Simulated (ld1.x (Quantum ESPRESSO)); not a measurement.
**Pseudopotential generation for plutonium (Pu): PAW, PW91, scalar-relativistic.**

The input file (ld1.x (Quantum ESPRESSO) 7.5):

```
&input
   title='Pu', zed=94., rel=1, dft='PW91', iswitch=3,
   config='[Rn] 5f6 6d0 7s2 7p0',
   nld=4, rlderiv=4.00, eminld=-6.0, emaxld=5.0, deld=0.02
 /
 &inputp
   pseudotype=3, lpaw=.true., tm=.true., lloc=-1, rcloc=2.45,
   nlcc=.true., new_core_ps=.true., rcore=0.65,
   which_augfun='PSQ', rmatch_augfun_nc=.true.,
   file_pseudopw='Pu.UPF', file_wfcaegen='ae.wfc', file_wfcncgen='nc.wfc', file_beta='beta', file_chi='chi', file_wfcusgen='us.wfc'
 /
8
6S  1  0   2.00   0.00  2.35  2.65  0.0
7S  2  0   2.00   0.00  2.35  2.65  0.0
6P  2  1   6.00   0.00  2.70  3.30  0.0
7P  3  1   0.00   0.00  2.70  3.30  0.0
6D  3  2   0.00   0.00  3.20  3.70  0.0
6D  3  2   0.00   0.30  3.20  3.70  0.0
5F  4  3   6.00   0.00  1.20  1.40  0.0
5F  4  3   0.00   1.65  1.20  1.40  0.0
 &test
   configts(1)='5f6 6s2 6p6 6d0 7s2 7p0'
 /
```

Command:

```bash
ld1.x < Pu.in > Pu.out
```

Resulting log (shortened: banner, matrices, multipoles, cross overlaps and the repeated all-electron block are left out):

```
Program LD1 v.7.5
     --------------------------- All-electron run ----------------------------

     Pu
     scalar relativistic calculation

     atomic number is 94.00
     dft =PW91   lsd =0 sic =0 latt =0  beta=0.20 tr2=1.0E-14
     Exchange-correlation= PW91
                           (   1   4   2   2   0   0   0)
     mesh =1293 r(mesh) = 100.15362 a.u. xmin = -7.00 dx = 0.01250
     1 Ry =  13.60569312 eV, c = 137.03599908

     n l     nl                  e(Ry)          e(Ha)          e(eV)
     1 0     1S 1( 2.00)     -8997.6275     -4498.8138   -122418.9591
     2 0     2S 1( 2.00)     -1696.1303      -848.0651    -23077.0278
     2 1     2P 1( 6.00)     -1396.9394      -698.4697    -19006.3288
     3 0     3S 1( 2.00)      -431.1186      -215.5593     -5865.6679
     3 1     3P 1( 6.00)      -348.5668      -174.2834     -4742.4936
     4 0     4S 1( 2.00)      -111.1482       -55.5741     -1512.2478
     4 1     4P 1( 6.00)       -84.2271       -42.1135     -1145.9678
     3 2     3D 1(10.00)      -279.6498      -139.8249     -3804.8297
     5 0     5S 1( 2.00)       -24.8036       -12.4018      -337.4698
     5 1     5P 1( 6.00)       -16.3949        -8.1974      -223.0636
     4 2     4D 1(10.00)       -58.0592       -29.0296      -789.9352
     6 0     6S 1( 2.00)        -3.6068        -1.8034       -49.0731
     5 2     5D 1(10.00)        -7.7920        -3.8960      -106.0155
     4 3     4F 1(14.00)       -30.6191       -15.3095      -416.5935
     6 1     6P 1( 6.00)        -1.6482        -0.8241       -22.4245
     5 3     5F 1( 6.00)        -0.1479        -0.0739        -2.0116
     6 2     6D 1( 0.00)        -0.1000        -0.0500        -1.3605
     7 0     7S 1( 2.00)        -0.2863        -0.1431        -3.8947
     7 1     7P 1( 0.00)        -0.0735        -0.0367        -0.9994

     final scf error:  6.3E-15 reached in  36 iterations

     Etot =  -59146.774043 Ry,  -29573.387022 Ha, -804732.856846 eV

     Ekin =   70333.616095 Ry,   35166.808047 Ha,  956937.596814 eV
     Encl = -150444.033650 Ry,  -75222.016825 Ha,-2046895.354029 eV
     Eh   =   21950.017633 Ry,   10975.008817 Ha,  298645.203964 eV
     Exc  =    -986.374121 Ry,    -493.187061 Ha,  -13420.303595 eV

     normalization and overlap integrals

     s(1S/1S) =  1.000000  <r> =   0.0132  <r2> =    0.0002  r(max) =   0.0078
     s(2S/2S) =  1.000000  <r> =   0.0554  <r2> =    0.0037  r(max) =   0.0465
     s(2P/2P) =  1.000000  <r> =   0.0520  <r2> =    0.0033  r(max) =   0.0400
     s(3S/3S) =  1.000000  <r> =   0.1430  <r2> =    0.0234  r(max) =   0.1329
     s(3P/3P) =  1.000000  <r> =   0.1479  <r2> =    0.0254  r(max) =   0.1362
     s(4S/4S) =  1.000000  <r> =   0.3091  <r2> =    0.1078  r(max) =   0.2957
     s(4P/4P) =  1.000000  <r> =   0.3341  <r2> =    0.1266  r(max) =   0.3148
     s(3D/3D) =  1.000000  <r> =   0.1347  <r2> =    0.0212  r(max) =   0.1115
     s(5S/5S) =  1.000000  <r> =   0.6389  <r2> =    0.4561  r(max) =   0.6106
     s(5P/5P) =  1.000000  <r> =   0.7209  <r2> =    0.5830  r(max) =   0.6748
     s(4D/4D) =  1.000000  <r> =   0.3462  <r2> =    0.1378  r(max) =   0.3188
     s(6S/6S) =  1.000000  <r> =   1.4158  <r2> =    2.2411  r(max) =   1.2927
     s(5D/5D) =  1.000000  <r> =   0.8432  <r2> =    0.8076  r(max) =   0.7647
     s(4F/4F) =  1.000000  <r> =   0.3404  <r2> =    0.1354  r(max) =   0.2744
     s(6P/6P) =  1.000000  <r> =   1.7781  <r2> =    3.5705  r(max) =   1.5593
     s(5F/5F) =  1.000000  <r> =   1.4417  <r2> =    2.7281  r(max) =   0.9942
     s(6D/6D) =  1.000000  <r> =   3.6948  <r2> =   17.0470  r(max) =   2.4762
     s(7S/7S) =  1.000000  <r> =   4.1180  <r2> =   19.2849  r(max) =   3.4702
     s(7P/7P) =  1.000000  <r> =   6.4518  <r2> =   47.8358  r(max) =   5.1769

     ------------------------ End of All-electron run ------------------------

     --------------------- Generating PAW atomic setup --------------------

      Generating local potential from pseudized AE potential:
      Matching radius rcloc =   2.4500

      Local pseudo, rcloc= 2.476 Estimated cut-off energy=     4.12 Ry

      Computing core charge for nlcc:

       r > 0.66 : true rho core
      Core charge pseudized with two Bessel functions
      Integrated core pseudo-charge :  29.05
      Wfc-us  6S rcutus= 2.669  Estimated cut-off energy=     8.16 Ry
      Wfc-us  7S rcutus= 2.669  Estimated cut-off energy=    16.52 Ry
      Wfc-us  6P rcutus= 3.260  Estimated cut-off energy=     8.29 Ry
      Wfc-us  7P rcutus= 3.260  Estimated cut-off energy=    15.48 Ry
      Wfc-us  6D rcutus= 3.694  Estimated cut-off energy=     8.36 Ry
      Wfc-us  6D rcutus= 3.694  Estimated cut-off energy=    11.27 Ry
      Wfc-us  5F rcutus= 1.393  Estimated cut-off energy=    80.43 Ry
      Wfc-us  5F rcutus= 1.393  Estimated cut-off energy=    89.82 Ry

     Required augmentation: PSQ   radius:    3.700000
      Problem with multipole  5  2:  5  2 l3=  4     -0.0000172

     Q pseudized with Bessel functions
     Expected ecutrho=     445.8233 due to l1=  3   l2=  3

     Estimated PAW energy =-1104.146203 Ryd

     ------------------- End of pseudopotential generation -------------------

     Computing logarithmic derivative in   4.00673
     Computing logarithmic derivative in   4.00673
     Computing the partial wave expansion
     R is outside the sphere for l=    0 j= 0.00
     R is outside the sphere for l=    0 j= 0.00
     R is outside the sphere for l=    1 j= 0.00
     R is outside the sphere for l=    1 j= 0.00
     R is outside the sphere for l=    2 j= 0.00
     R is outside the sphere for l=    2 j= 0.00
     R is outside the sphere for l=    3 j= 0.00
     R is outside the sphere for l=    3 j= 0.00

     ---------------------- Testing the pseudopotential ----------------------

     Pu
     scalar relativistic calculation

     atomic number is 94.00   valence charge is 16.00
     dft = SLA  PW   GGX  GGC   lsd =0 sic =0 latt =0  beta=0.20 tr2=1.0E-14
     mesh =1293 r(mesh) = 100.15362 xmin = -7.00 dx = 0.01250

     n l     nl             e AE (Ry)        e PS (Ry)    De AE-PS (Ry)
     4 3     5F   1( 6.00)       -0.14785       -0.14784       -0.00001
     1 0     6S   1( 2.00)       -3.60681       -3.60680       -0.00001
     2 1     6P   1( 6.00)       -1.64817       -1.64816       -0.00001
     3 2     6D   1( 0.00)       -0.09999       -0.09999       -0.00001
     2 0     7S   1( 2.00)       -0.28626       -0.28625       -0.00000
     3 1     7P   1( 0.00)       -0.07346       -0.07346        0.00000

     eps = 4.0E-15  iter =  9

     Etot =  -59146.774043 Ry,  -29573.387022 Ha, -804732.856846 eV
     Etotps = -1104.146205 Ry,    -552.073102 Ha,  -15022.674423 eV

     Ekin =     296.971762 Ry,     148.485881 Ha,    4040.506661 eV
     Encl =    -543.469271 Ry,    -271.734635 Ha,   -7394.276122 eV
     Ehrt =     128.725451 Ry,      64.362725 Ha,    1751.398980 eV
     Ecxc =    -986.374146 Ry,    -493.187073 Ha,  -13420.303942 eV
     (Ecc =     -91.293319 Ry,     -45.646659 Ha,   -1242.108880 eV)

     ---------------------- End of pseudopotential test ----------------------
```

Note: ghost state, extra bound levels that the all-electron valence spectrum of the same l lacks: d at -14.3 eV (p not tested). A true bound ghost makes a file unfit for plane-wave use. Its overlap operator is not positive definite in a basis up to 400 Ry (lowest eigenvalue p -0.36), so the file is unfit for use: the generalised eigenproblem breaks down once the basis is large enough, and its test numbers describe a broken file.

Generation and configuration tests took about 3.6 s on one core of a shared server CPU.

Transferability test of the new file with ld1.x, input:

```
&input
   title='Pu', zed=94., rel=1, dft='PW91', iswitch=2,
   config='[Rn] 5f6 6d0 7s2 7p0'
 /
 &test
   file_pseudo='Pu.UPF', nconf=8,
   configts(1)='5f6 6s2 6p6 6d0 7s2 7p0',
   configts(2)='5f6 6s2 6p6 6d0 7s1 7p0',
   configts(3)='5f6 6s2 6p6 6d0 7s0 7p0',
   configts(4)='5f5 6s2 6p6 6d0 7s0 7p0',
   configts(5)='5f5 6s2 6p6 6d0 7s2 7p0',
   configts(6)='5f5 6s2 6p6 6d1 7s1 7p0',
   configts(7)='5f5 6s2 6p6 6d1 7s2 7p0',
   configts(8)='5f6 6s1 6p6 6d0 7s2 7p0'
 /
```

```bash
ld1.x < Pu.test.in > Pu.test.out
```

Pseudopotential blocks of its output, shortened (energy terms left out):

```
     ---------------------- Testing the pseudopotential ----------------------

     n l     nl             e AE (Ry)        e PS (Ry)    De AE-PS (Ry)
     4 3     5F   1( 6.00)       -0.14785       -0.14784       -0.00001
     1 0     6S   1( 2.00)       -3.60681       -3.60680       -0.00001
     2 1     6P   1( 6.00)       -1.64817       -1.64816       -0.00001
     3 2     6D   1( 0.00)       -0.09999       -0.09999       -0.00001
     2 0     7S   1( 2.00)       -0.28626       -0.28625       -0.00000
     3 1     7P   1( 0.00)       -0.07346       -0.07346        0.00000

     eps = 7.8E-15  iter =  7

     Etot =  -59146.774043 Ry,  -29573.387021 Ha, -804732.856841 eV
     Etotps = -1104.146206 Ry,    -552.073103 Ha,  -15022.674438 eV

     ---------------------- End of pseudopotential test ----------------------

          ---------------------- Testing the pseudopotential ----------------------

     n l     nl             e AE (Ry)        e PS (Ry)    De AE-PS (Ry)
     4 3     5F   1( 6.00)       -0.59989       -0.60230        0.00241
     1 0     6S   1( 2.00)       -4.06383       -4.06591        0.00208
     2 1     6P   1( 6.00)       -2.10580       -2.10706        0.00125
     3 2     6D   1( 0.00)       -0.50345       -0.50364        0.00020
     2 0     7S   1( 1.00)       -0.65828       -0.65818       -0.00010
     3 1     7P   1( 0.00)       -0.37466       -0.37491        0.00025

     eps = 9.2E-15  iter = 19

     Etot =  -59146.306004 Ry,  -29573.153002 Ha, -804726.488851 eV
     Etotps = -1103.677810 Ry,    -551.838905 Ha,  -15016.301591 eV
     dEtot_ae =       0.468039 Ry
     dEtot_ps =       0.468396 Ry,   Delta E=      -0.000357 Ry

     ---------------------- End of pseudopotential test ----------------------

          ---------------------- Testing the pseudopotential ----------------------

     n l     nl             e AE (Ry)        e PS (Ry)    De AE-PS (Ry)
     4 3     5F   1( 6.00)       -1.12361       -1.11640       -0.00721  !
     1 0     6S   1( 2.00)       -4.59425       -4.58822       -0.00604  !
     2 1     6P   1( 6.00)       -2.63221       -2.62830       -0.00391
     3 2     6D   1( 0.00)       -0.97379       -0.97292       -0.00087
     2 0     7S   1( 0.00)       -1.08510       -1.08496       -0.00014
     3 1     7P   1( 0.00)       -0.72998       -0.73290        0.00292

     eps = 8.3E-15  iter = 15

     Etot =  -59145.441486 Ry,  -29572.720743 Ha, -804714.726479 eV
     Etotps = -1102.812811 Ry,    -551.406406 Ha,  -15004.532680 eV
     dEtot_ae =       1.332557 Ry
     dEtot_ps =       1.333395 Ry,   Delta E=      -0.000838 Ry

     ---------------------- End of pseudopotential test ----------------------
```

The test run then stopped with an error in new_paw_hamiltonian: “negative rho”.
